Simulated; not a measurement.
`C[SiH2]CBr` + `BO[SiH](O)[SiH3]` → `B[SiH2]CBr` + `CO[SiH](O)[SiH3]`  (redistribution)

Gas-phase electronic energies from the program, PBE0-D4/def2-TZVP geometries. CCSD(T)/CBS is the MP2 limit (def2-TZVPP, def2-QZVPP) plus CCSD(T) − MP2 in def2-TZVPP, frozen cores. Functionals use def2-TZVPP. For Br outer-core shells are correlated without core-valence functions, which leaves a few kJ/mol of doubt a bond. Scalar relativity is left out up to krypton. One conformer a species, not always the lowest.

CCSD(T)/CBS gives +263.1 kJ/mol.

Task: Another level gave +273.2 kJ/mol. Which?
A. CCSD(T)/def2-TZVPP
B. MP2/def2-TZVPP
C. ωB97X-V/def2-TZVPP
D. SCS-MP2/def2-TZVPP

Result: B. MP2/def2-TZVPP 273.2, ωB97X-V 255.4, CCSD(T)/def2-TZVPP 260.6, SCS-MP2/def2-TZVPP 265.4 kJ/mol.

Largest T1 diagnostic among the species: 0.014.

In def2-TZVPP, CCSD(T) changes the Hartree–Fock value by +4.3 kJ/mol (the triples alone add +1.2 kJ/mol) and MP2 changes it by +16.9 kJ/mol. From PBE to PBE0 (25 % exact exchange), in def2-TZVPP and without D4, ΔE moves by +5.2 kJ/mol. The D4 term adds +4.1 kJ/mol with B3LYP and +2.2 kJ/mol with PBE0; it sums over pairs of atoms, weighted by their polarisabilities, and B3LYP, whose exchange is more repulsive, gets the larger term.

B3LYP here is the variant with VWN-RPA as its local correlation; programs differ in this.

CCSD(T)/CBS has its own doubt, a few kJ/mol and more with outer-core shells, so smaller differences from it don't rank the levels.

Wall times of runs on species here (10 to 13 atoms): PBE0-D4/def2-TZVPP single point (4 runs), 1.9 to 4.8 s each; MP2/def2-QZVPP single point (4 runs), 15 to 38 s each; PBE0-D4/def2-TZVP relaxation (4 runs), 13 to 70 s each; PBE0-D4/def2-TZVP vibrational analysis (2 runs), 1.9 to 4.1 min each. They ran on 4 threads of Arm Neoverse V2 or Intel Xeon 6975P-C (where recorded). Some hosts were shared with other jobs. The program was a development build.
